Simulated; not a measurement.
Harmonic frequencies (cm⁻¹) at PBE0-D4/def2-TZVP from the program: 19, 21, 57, 127, 127, 128, 147, 147, 194, 195, 384, 416, 416, 490, 491, 492, 505, 533, 533, 728, 1161, 1161, 1167, 1411, 1415, 1415, 1419, 1419, 1421, 3002, 3002, 3004, 3079, 3080, 3080, 3105, 3105, 3106, 4010.

Each molecule was computed in one conformer, which needn't be the lowest.

Task: Which molecule is it?
A. `C[O][Zr]([NH2])([Cl])[O]C`
B. `[CH3][Zr]([CH3])([CH3])[OH]`
C. `C#[C][Zr]([OH])([Cl])[N](C)C`
D. `C#[C][Zr]([C]#C)([C]#C)[C]#C`

Result: B.

Wall-clock times of runs on species here: PBE0-D4/def2-TZVP vibrational analysis (4 runs), 1.8 to 4.4 min each. They ran on one NVIDIA H100 GPU, with 2 threads of AMD EPYC 7R13. Shared hosts and GPUs; development build.
